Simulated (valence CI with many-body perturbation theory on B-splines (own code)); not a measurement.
**Sg25+: electric-dipole lines**

Calculated by valence CI with perturbative core correlation (CI+MBPT): three valence electrons over a frozen Dirac-Fock core [Xe] 4f14 5d10, radial functions for each j: 7 s, 7 p, 7 d, 7 f, 4 g, 2 h, with the one-electron correlation potential Σ1 (screened to all orders), the two-electron term Σ2, the three-electron term Σ3, Breit, model QED; selected single and double excitations, second order for the rest, scaled by the run's own slope (own B-spline code, finite nucleus).

No measured levels were compared; by estimate terms of the open shell hold to a few per cent of their energy, and close levels can change places; configurations with another count of f electrons can be misplaced by thousands of cm⁻¹. Excitations out of the core, of the other parity, are not computed and may begin above about 138 eV (a cautious bound); beyond it only levels of the ground parity were kept, without lifetimes. The start configuration was taken from a lighter ion of the sequence.

Lines 201 to 250 of 526 in falling wavelength, among levels below 138.31 eV, chosen from the strongest by gf and those to the six lowest levels. Wavelengths and rates use the calculated energies, so an error of 2000 cm⁻¹ moves a line at 13.27 nm by 0.27 % and its rate by three times that or more. Electric multipoles are in the length gauge, E1 and E2 with the static RPA response of the core. Weak lines are less certain than strong ones. Lines between different terms over intervals too small for the method are left out, as are lines whose strength nearly cancels. The highest levels of a list are the least certain.

Levels are named by their leading jj configuration (3d3/2^4 stands for four electrons in 3d with j = 3/2), which in mixed levels can hold well under half, so a name can repeat and another be missing. Letters in brackets count levels of one name in rising energy.

```tsv
λ vac (nm)	Upper	Lower	A (s⁻¹)	S (a.u.)
13.27	(5f5/2 5f7/2 6p3/2) J=5/2 [b]	(5f5/2 5f7/2 6s) J=3/2 [b]	2.10e+10	1.45e-01
13.26	(5f5/2 6s 6p3/2) J=5/2 [a]	(5f5/2 6s^2) J=5/2	7.93e+09	5.48e-02
13.25	(5f5/2 5f7/2 6p3/2) J=11/2 [b]	(5f5/2 5f7/2 6s) J=11/2 [b]	6.59e+09	9.07e-02
13.21	(5f5/2^2 6p3/2) J=7/2 [a]	(5f5/2^2 6s) J=5/2	2.76e+10	2.52e-01
13.21	(5f5/2 5f7/2 6p3/2) J=9/2 [d]	(5f7/2^2 6s) J=11/2	1.25e+10	1.42e-01
13.21	(5f5/2 5f7/2 6p3/2) J=9/2 [d]	(5f7/2^2 6s) J=7/2	8.98e+09	1.02e-01
13.20	(5f7/2 6s 6p3/2) J=7/2 [a]	(5f7/2 6s^2) J=7/2	5.09e+09	4.62e-02
13.19	(5f5/2 5f7/2 6p3/2) J=7/2 [b]	(5f5/2 5f7/2 6s) J=5/2 [b]	3.58e+10	3.24e-01
13.19	(5f7/2 6s 6p3/2) J=9/2 [a]	(5f7/2 6s^2) J=7/2	4.00e+09	4.53e-02
13.18	(5f5/2 5f7/2 6p3/2) J=9/2 [a]	(5f5/2 5f7/2 6s) J=7/2 [b]	5.18e+09	5.85e-02
13.17	(5f5/2 5f7/2 6p3/2) J=13/2 [a]	(5f5/2 5f7/2 6s) J=13/2	1.24e+10	1.96e-01
13.17	(5f5/2 5f7/2 6p3/2) J=1/2 [a]	(5f5/2 5f7/2 6s) J=3/2 [b]	3.10e+10	6.97e-02
13.16	(5f5/2 5f7/2 6p3/2) J=5/2 [a]	(5f5/2 5f7/2 6s) J=5/2 [b]	1.64e+10	1.11e-01
13.16	(5f7/2^2 6p3/2) J=5/2 [a]	(5f7/2^2 6s) J=5/2	1.33e+10	8.97e-02
13.15	(5f5/2 6s 6p3/2) J=3/2 [a]	(5f5/2 6s^2) J=5/2	4.68e+09	2.10e-02
13.11	(5f5/2 5f7/2 6p3/2) J=3/2 [b]	(5f5/2 5f7/2 6s) J=1/2	3.17e+10	1.41e-01
13.11	(5f5/2 5f7/2 6p3/2) J=9/2 [a]	(5f5/2 5f7/2 6s) J=9/2 [b]	4.68e+10	5.20e-01
13.10	(5f5/2^2 6p3/2) J=3/2 [b]	(5f5/2 5f7/2 6s) J=5/2 [b]	8.46e+09	3.75e-02
13.09	(5f5/2^2 6p3/2) J=3/2 [b]	(5f5/2 5f7/2 6s) J=3/2 [a]	2.13e+10	9.46e-02
13.09	(5f7/2^2 6p3/2) J=13/2	(5f7/2^2 6s) J=11/2	6.15e+10	9.54e-01
13.08	(5f5/2 5f7/2 6p3/2) J=11/2 [b]	(5f5/2 5f7/2 6s) J=13/2	5.88e+09	7.79e-02
13.06	(5f7/2^2 6p3/2) J=7/2 [a]	(5f7/2^2 6s) J=5/2	3.07e+10	2.70e-01
13.03	(5f5/2 5f7/2 6p3/2) J=9/2 [d]	(5f7/2^2 6s) J=9/2	1.79e+10	1.95e-01
13.02	(5f7/2^2 6p3/2) J=11/2 [a]	(5f7/2^2 6s) J=11/2	3.01e+10	3.94e-01
13.01	(5f5/2^2 6p3/2) J=7/2 [a]	(5f5/2^2 6s) J=9/2	3.29e+10	2.86e-01
13.00	(5f5/2 5f7/2 6p3/2) J=7/2 [a]	(5f5/2 5f7/2 6s) J=7/2 [b]	3.08e+10	2.67e-01
12.99	(5f5/2 5f7/2 6p3/2) J=1/2 [a]	(5f5/2 5f7/2 6s) J=3/2 [a]	1.05e+11	2.27e-01
12.99	(5f7/2^2 6p3/2) J=1/2	(5f7/2^2 6s) J=3/2	1.34e+11	2.91e-01
12.99	(5f5/2^2 6p3/2) J=5/2 [a]	(5f5/2^2 6s) J=5/2	8.30e+09	5.38e-02
12.99	(5f5/2 5f7/2 6p3/2) J=13/2 [b]	(5f5/2 5f7/2 6s) J=11/2 [b]	6.47e+10	9.80e-01
12.99	(5f7/2^2 6p3/2) J=9/2 [a]	(5f7/2^2 6s) J=11/2	9.52e+09	1.03e-01
12.98	(5f7/2^2 6p3/2) J=9/2 [a]	(5f7/2^2 6s) J=7/2	4.57e+10	4.93e-01
12.98	(5f5/2 5f7/2 6p3/2) J=9/2 [a]	(5f5/2 5f7/2 6s) J=7/2 [a]	3.68e+10	3.97e-01
12.97	(5f5/2 5f7/2 6p3/2) J=11/2 [c]	(5f5/2 5f7/2 6s) J=11/2 [b]	9.33e+10	1.21e+00
12.97	(5f5/2 6p1/2 6p3/2) J=7/2 [b]	(5f7/2 6s 6p1/2) J=7/2 [a]	5.82e+09	5.02e-02
12.97	(5f5/2 5f7/2 6p3/2) J=7/2 [b]	(5f5/2 5f7/2 6s) J=7/2 [b]	4.46e+10	3.84e-01
12.97	(5f5/2^2 6p3/2) J=9/2	(5f5/2^2 6s) J=9/2	9.23e+10	9.93e-01
12.96	(5f5/2 5f7/2 6p3/2) J=3/2 [a]	(5f5/2 5f7/2 6s) J=5/2 [a]	1.19e+11	5.11e-01
12.96	(5f7/2^2 6p3/2) J=5/2 [a]	(5f7/2^2 6s) J=7/2	1.30e+11	8.40e-01
12.95	(5f5/2 5f7/2 6p3/2) J=7/2 [a]	(5f5/2 5f7/2 6s) J=5/2 [a]	2.59e+10	2.22e-01
12.95	(5f5/2 5f7/2 6p3/2) J=9/2 [a]	(5f5/2 5f7/2 6s) J=9/2 [a]	3.59e+10	3.85e-01
12.95	(5f7/2^2 6p3/2) J=13/2	(5f7/2^2 6s) J=13/2	9.14e+10	1.37e+00
12.94	(5f5/2 6p1/2 6p3/2) J=5/2 [a]	(5f5/2 6s 6p1/2) J=3/2	2.40e+10	1.54e-01
12.94	(5f5/2^2 6p3/2) J=3/2 [a]	(5f5/2^2 6s) J=5/2	2.79e+10	1.19e-01
12.94	(5f5/2 5f7/2 6p3/2) J=5/2 [a]	(5f5/2 5f7/2 6s) J=7/2 [b]	4.63e+10	2.97e-01
12.93	(5f5/2 5f7/2 6p3/2) J=9/2 [b]	(5f5/2 5f7/2 6s) J=7/2 [b]	6.27e+09	6.69e-02
12.93	(5f5/2 5f7/2 6p3/2) J=11/2 [a]	(5f5/2 5f7/2 6s) J=9/2 [a]	7.82e+10	1.00e+00
12.93	(5f5/2 5f7/2 6p3/2) J=7/2 [a]	(5f5/2 5f7/2 6s) J=9/2 [b]	1.94e+10	1.66e-01
12.92	(5f7/2^2 6p3/2) J=11/2 [b]	(5f7/2^2 6s) J=11/2	8.24e+10	1.05e+00
12.90	(5f7/2 6p1/2 6p3/2) J=7/2 [a]	(5f7/2 6s 6p1/2) J=7/2 [b]	4.93e+09	4.18e-02
```

Cost: the calculation behind this took 5.2 min on one thread of Intel Xeon at 2.3 GHz. The host was shared with other jobs, which can slow a run.
